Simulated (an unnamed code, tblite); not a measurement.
Cost and result up the ladder for Be(vinyl)2 (C4H6Be) (11 atoms). The state is a singlet with charge 0. Geometry: PBE0-D4/def2-SVP.

```xyz
11

Be   -0.203    0.007    0.435
C     0.549    1.470    0.738
C     0.590    2.466   -0.166
H     1.049    1.689    1.694
H     0.130    2.376   -1.159
H     1.083    3.428    0.026
C    -0.937   -1.456    0.092
C    -0.282   -2.477   -0.491
H    -1.995   -1.654    0.326
H     0.776   -2.409   -0.775
H    -0.758   -3.440   -0.719
```

The unnamed code on 2 threads of Arm Neoverse N1 on a shared host; xTB runs through tblite. Times are rough, summed over both states, and most runs start from the orbitals of an earlier one. PBE0-D4/def2-TZVP serves as the yardstick here, not as an exact answer. The other state is a doublet.

The xTB rows come from tblite. HOMO above LUMO, or a gap near zero within one spin, warns that the state may not be the lowest or that an electron is smeared out.

Raw xTB energies of ions are shifted by several eV.

| level | functions | wall time | vertical IE (eV) | difference from PBE0-D4/def2-TZVP (eV) | remarks |
| --- | --- | --- | --- | --- | --- |
| GFN2-xTB | 26 | – | 12.81 | 3.13 | – |
| GFN1-xTB | 32 | – | 14.18 | 4.50 | – |
| PBE0-D4/def2-TZVP | 179 | 14 s | 9.68 | 0.00 | – |
| PBE-D4/def2-TZVP | 179 | 17 s | 9.46 | -0.22 | gap within one spin near zero (+1 doublet) |
| r2SCAN-D4/def2-TZVP | 179 | 21 s | 9.47 | -0.21 | gap within one spin near zero (+1 doublet) |
